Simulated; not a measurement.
Task: The mean radii <r> (bohr) of the occupied orbitals of an atom or ion are listed with their occupations. All-electron calculation, Dirac Kohn-Sham, relativistic LDA (MacDonald-Vosko exchange, VWN5 correlation), spin-unpolarised, spherical densities, finite nucleus; Fermi nuclear charge, rms radius of each element as measured or else 0.836 A^(1/3) + 0.57 fm. Program: a radial shooting solver on a logarithmic mesh with Libxc functionals.

| orbital | occ. | <r> |
|---|---|---|
| 1s1/2 | 2 | 0.01247 |
| 2s1/2 | 2 | 0.05141 |
| 2p1/2 | 2 | 0.04122 |
| 2p3/2 | 4 | 0.05223 |
| 3s1/2 | 2 | 0.1338 |
| 3p1/2 | 2 | 0.1251 |
| 3p3/2 | 4 | 0.1445 |
| 3d3/2 | 4 | 0.1240 |
| 3d5/2 | 6 | 0.1296 |
| 4s1/2 | 2 | 0.2828 |
| 4p1/2 | 2 | 0.2789 |
| 4p3/2 | 4 | 0.3128 |
| 4d3/2 | 4 | 0.3032 |
| 4d5/2 | 6 | 0.3125 |
| 4f5/2 | 6 | 0.2883 |
| 4f7/2 | 4 | 0.2925 |

Name the element and its charge. Open shells, if any, fill j = l - 1/2 first.

Result: Z = 98, californium, charge +42: Cf42+ in [Kr] 4d10 4f10. The 1s radius gives Z: for a bare nucleus <r> = (2 gamma + 1)/(2Z) with gamma = sqrt(1 - (Z/c)^2), 0.01223 bohr for Z = 98, and screening makes it slightly larger (0.01247 here). The occupations add up to 56, and the charge is Z minus that.

Cost: the run behind this took 0.12 s of wall time on one thread (processor not recorded).
